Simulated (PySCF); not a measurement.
Compound: WCp(CN)(CO)3, C9H5NO3W (singlet state).
Bonds: W1–C2, W1–C3, W1–C4, W1–C5, W1–C6, W1–C12, W1–C14, W1–C16, W1–C18, C2–C3, C2–C6, C3–C4, C4–C5, C5–C6, C12–N13, C14–O15, C16–O17, C18–O19. Hydrogens: H7 on C2; H8 on C3; H9 on C4; H10 on C5; H11 on C6.

Computed with PBE0-D3(BJ)/def2-SVP geometry optimisation, gas phase, def2 core potentials past Kr (PySCF 2.14.0).

Task: How far are the bound atoms from W1?

Result: 9 atoms: C16 2.010 Å, C14 2.012 Å, C18 2.013 Å, C12 2.136 Å, C6 2.316 Å, C2 2.320 Å, C5 2.359 Å, C3 2.372 Å, C4 2.394 Å. The nearest atom not counted as bound is H11, at 3.04 Å (others tie with it).

Task: List the angles at W1, the widest 15.

Result: 
| angle | degrees | distance of the outer atoms (Å) |
| --- | --- | --- |
| C3–W1–C18 | 153.3 | 4.27 |
| C5–W1–C14 | 151.2 | 4.23 |
| C4–W1–C16 | 148.8 | 4.24 |
| C6–W1–C14 | 141.8 | 4.09 |
| C2–W1–C18 | 139.5 | 4.07 |
| C2–W1–C12 | 135.3 | 4.12 |
| C6–W1–C12 | 133.5 | 4.09 |
| C12–W1–C16 | 130.3 | 3.76 |
| C5–W1–C16 | 125.0 | 3.88 |
| C3–W1–C16 | 121.9 | 3.83 |
| C4–W1–C18 | 119.6 | 3.81 |
| C4–W1–C14 | 116.8 | 3.76 |
| C14–W1–C18 | 108.3 | 3.26 |
| C2–W1–C14 | 106.7 | 3.48 |
| C6–W1–C18 | 105.0 | 3.44 |

Task: Describe the arrangement about W1 in numbers.

Result: Angles from 34.6° to 153.3°. Some of the bound atoms are bonded to each other. The W–C distances aren't all alike: 2.010 to 2.394 Å.

Task: What are the other bond lengths?

Result: C2–C3 and 3 like bonds 1.423 Å; C2–C6 1.432 Å; C12–N13 1.165 Å; C14–O15, C18–O19 1.144 Å; C16–O17 1.148 Å. (A selection.)

Task: Give some angles away from the centre.

Result: W1–C2–C3 74.3°, W1–C2–C6 71.8°, C3–C2–C6 107.9°, W1–C3–C2 70.3°, C3–C4–C5 108.6°, W1–C12–N13 176.0°, W1–C14–O15 177.2°, W1–C16–O17 179.7°.

Task: What are the rotational constants (commonest isotopes, rigid rotor)?

Result: A = 686.5, B = 624.8, C = 578.5 MHz: an asymmetric top.

Point group: near Cs, missed by 0.15 Å at most; the miss may be what the optimiser left on a soft mode. Charge 0, singlet. No PBE0-D3(BJ)/def2-SVP frequencies stand behind this structure, so it isn't proved a minimum.

The PBE0-D3(BJ)/def2-SVP geometry optimisation behind this (19 atoms in its input) took 6.3 min of wall time on 2 threads of AMD EPYC 9R45, with a peak memory of 1.5 GiB. The host was shared, so the time is rough.
